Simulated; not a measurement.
Reactions of ClH$_{5}$OSSi$_{2}$, SMILES `[SiH3]O[SiH](S)Cl`.

Gas-phase electronic energies from the program, PBE0-D4/def2-TZVP geometries. CBS: MP2 limit from def2 TZ/QZ plus the TZ coupled-cluster correction, frozen cores. This one scheme is used for every species. Functionals use def2-TZVPP. For Br, Ga outer-core shells are correlated without core-valence functions, which leaves a few kJ/mol of doubt a bond. Scalar relativity is left out up to krypton. Each species was taken in one conformer, which may not be the lowest.

| reaction | r2SCAN-D4 (kJ/mol) | CCSD(T)/CBS(def2) (kJ/mol) |
| --- | --- | --- |
| `[SiH3]O[SiH](S)Cl` + `B[SiH2]CS` → `B[SiH2]CS[SiH3]` + `O[SiH](S)Cl` | 43 | 48 |
| `[SiH3]O[SiH](S)Cl` + `FBOC(F)(F)F` → `[SiH3]O[SiH2]S` + `FB(Cl)OC(F)(F)F` | 33 | 39 |
| `[SiH3]O[SiH](S)Cl` + `[OH][GaH][Br]` → `[SiH3][O][GaH][Br]` + `O[SiH](S)Cl` | 4 | 4 |
| `[SiH3]O[SiH](S)Cl` + `NBO` → `OBN[SiH3]` + `O[SiH](S)Cl` | 56 | 56 |
| `[SiH3]O[SiH](S)Cl` + `BBO` → `B[SiH](Cl)O[SiH3]` + `OBS` | -13 | -10 |
| `[SiH3]O[SiH](S)Cl` + `CC[SiH](Cl)Cl` → `CC[SiH](Cl)O[SiH3]` + `S[SiH](Cl)Cl` | 5 | 5 |
| `[SiH3]O[SiH](S)Cl` + `CNCN` → `CN[SiH](S)Cl` + `NCO[SiH3]` | 59 | 64 |
| `[SiH3]O[SiH](S)Cl` + `CC` → `CC[SiH](Cl)O[SiH3]` + H₂S | 61 | 57 |
| `[SiH3]O[SiH](S)Cl` + `OCCCF` → `FC[SiH](S)Cl` + `OCCO[SiH3]` | 188 | 195 |
| `[SiH3]O[SiH](S)Cl` + `NC(N)(F)F` → `NC(F)(F)N[SiH3]` + `O[SiH](S)Cl` | 56 | 58 |

Largest T1 diagnostic: 0.013, for `OBS`.

Wall times of runs on species here (3 to 15 atoms): PBE0-D4/def2-TZVPP single point (27 runs), 0.25 to 13 s each on 2 to 4 threads, plus one NVIDIA H100 GPU for one of the runs; CCSD(T)/def2-TZVPP single point (27 runs), 0.3 s to 13 min each on 2 to 4 threads, plus one NVIDIA H100 GPU for 3 of the runs. They ran on various AMD EPYC, Arm Neoverse and Intel Xeon processors (where recorded). Some hosts and some GPUs were shared with other jobs. The program was a development build.
